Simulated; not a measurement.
All-electron atom: Po XLI in [Kr] 4d8.

All-electron calculation, non-relativistic Kohn-Sham, PBE, spin-polarised, spherical densities, point nucleus; open shells are filled with parallel spins first (spin-orbit coupling, left out, can overturn this in heavy ions); relativity is left out, which matters for an element this heavy. Program: a radial shooting solver on a logarithmic mesh with Libxc functionals.

Energy parts (hartree):
total: -19707.4956
kinetic: 19704.9260
electron-nucleus: -43840.6539
Hartree: 4733.7850
exchange-correlation: -305.5527

Orbitals (lengths in bohr, moments of r in powers of bohr; r(90%) holds 90 % of the orbital's charge):
orbital  occ.  eigenvalue (hartree)  <1/r>  r(90%)      <r^2>       <r^4>
1s up       1             -3116.638  83.44  0.0320  0.0004336   4.735e-07
1s down     1             -3116.636  83.45  0.0320  0.0004336   4.735e-07
2s up       1             -581.5138  19.70   0.116   0.006709  0.00007530
2s down     1             -581.4128  19.70   0.116   0.006709  0.00007530
2p up       3             -562.8082  19.74   0.103   0.004941  0.00004697
2p down     3             -562.7306  19.74   0.103   0.004940  0.00004697
3s up       1             -187.4783  7.767   0.273    0.04025    0.002385
3s down     1             -187.4267  7.769   0.273    0.04022    0.002381
3p up       3             -178.7371  7.721   0.265    0.03685    0.002082
3p down     3             -178.6860  7.722   0.265    0.03682    0.002079
3d up       5             -162.5549  7.641   0.239    0.02810    0.001348
3d down     5             -162.4799  7.641   0.239    0.02809    0.001346
4s up       1             -83.49248  3.787   0.533     0.1603     0.03550
4s down     1             -83.30392  3.783   0.533     0.1604     0.03559
4p up       3             -79.55968  3.731   0.534     0.1585     0.03529
4p down     3             -79.36906  3.728   0.534     0.1587     0.03539
4d up       5             -72.47817  3.623   0.529     0.1509     0.03329
4d down     3             -72.28202  3.621   0.529     0.1512     0.03340

The highest occupied level is 4d down at -1966.9 eV. The electron density at the nucleus is 4.266e+05 e/bohr^3. Virial ratio -V/T = 2.00013. The density falls to 0.001 e/bohr^3 at r = 1.02 bohr. Summed over all electrons, <r^2> = 3.107 bohr^2, which gives a Langevin (diamagnetic) susceptibility term of -2.46 x 10^-6 cm^3/mol. The spin density at the nucleus is -2.420 e/bohr^3 (1s -0.480, 2s -2.578, 3s -2.880, 4s 3.517). Spin moment in Bohr magnetons: 2.

The calculation behind this took 0.13 s (wall time) on one thread (processor not recorded).
